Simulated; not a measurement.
Species: SiNH4, charge 0, doublet.
wB97X-D3(BJ)/def2-SVP geometry:
```xyz
6

N     -0.7310    -0.1021     0.9626
Si     0.2558     0.1764    -0.2591
H     -1.1968    -0.9927     1.1198
H      0.7084    -0.7646    -1.4100
H      1.1481    -1.5159    -2.4382
H      0.8769     1.5185    -0.3833
```
Charge 0, spin multiplicity 2.

Hartree-Fock and MP2 correlation energies in hartree. UHF or UKS for unpaired electrons; spin-orbit terms are left out. Cores are frozen in correlated methods. No relativity. The UHF reference of H4NSi (saddle point or complex, doublet) is spin-contaminated (<S^2> up to 0.09 over the pure value in the sets run).

```
basis        X       E(HF)  E(corr, MP2)
-----------  -  ----------  ------------
cc-pV(T+d)Z  3  -345.59924      -0.33857
cc-pV(Q+d)Z  4  -345.60778      -0.36344
cc-pV(5+d)Z  5  -345.60974      withheld
```

Fit E(corr) = E∞ + A/X³ to X = 3 and 4, predict X = 5, and compare with the run.

A = (-0.33857 - (-0.36344))/(1/27 - 1/64) = 1.1615; E∞ = -0.36344 - A/64 = -0.38159; at X = 5, E∞ + A/125 = -0.37230. The run gave -0.37352, 1.22 mEh below the prediction. The same form on X = 4 and 5 gives E∞ = -0.38410, 2.51 mEh below the first estimate.
